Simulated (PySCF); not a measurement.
Several molecules and their computed UV-vis stick spectra, shuffled. Method used: TDDFT B3LYP/def2-SVPD, vertical, gas phase, core orbitals frozen in the response, def2 core potentials past Kr (PySCF 2.14.0, density-fitted response routines). Geometries: PBE0-D3(BJ)/def2-SVP; one conformer of each isolated species. Triplets are in the Tamm–Dancoff approximation. Atoms past krypton carry core potentials; spin–orbit coupling is left out.

A. `[H][Sb]([H])[CH3]`
B. `FCC[SeH]`
C. `[H][Sb]([H])[S]C`

Lowest singlet levels (six at most, fewer where fewer were computed) with oscillator strengths:

1. 5.62 eV (f 0.087); 6.04 eV (f 0.078); 6.21 eV (f 0.156); 7.28 eV (f 0.000); 7.30 eV (f 0.099); 7.57 eV (f 0.005); T1 4.70 eV
2. 3.96 eV (f 0.003); 5.04 eV (f 0.024); 5.30 eV (f 0.155); 5.41 eV (f 0.003); 5.82 eV (f 0.001); 5.97 eV (f 0.046); T1 3.58 eV
3. 4.82 eV (f 0.003); 5.46 eV (f 0.035); 6.53 eV (f 0.011); 6.78 eV (f 0.020); 6.86 eV (f 0.029); 7.46 eV (f 0.007); T1 4.41 eV

Question: Which spectrum belongs to which structure?

Answer: 1 = A, 2 = C, 3 = B.
- A: S1 at 5.62 eV, HOMO→LUMO (96%); Löwdin shares by element: HOMO antimony 66%, hydrogen 16% or more, carbon 14%; LUMO antimony 49%, carbon 20%, hydrogen 18% or more; HOMO -6.87 and LUMO -0.54 eV; point group Cs, 1 of its 6 listed states under f = 0.0005.
- B: S1 at 4.82 eV, HOMO→LUMO (98%); Löwdin shares by element: HOMO selenium 77%, carbon 10% or more, hydrogen 6% or more; LUMO selenium 56%, carbon 17%, hydrogen 16% or more; HOMO -6.69 and LUMO -0.63 eV.
- C: S1 at 3.96 eV, HOMO→LUMO (99%); Löwdin shares by element: HOMO sulfur 73%, carbon 11%, antimony 6%; LUMO antimony 53%, sulfur 29%, hydrogen 12% or more; HOMO -6.46 and LUMO -1.42 eV.

Cost: 3 timed runs behind this (TDDFT B3LYP/def2-SVPD; inputs of 7 to 9 atoms) took 6.1 to 56 s of wall time each, on one thread (processor not recorded).
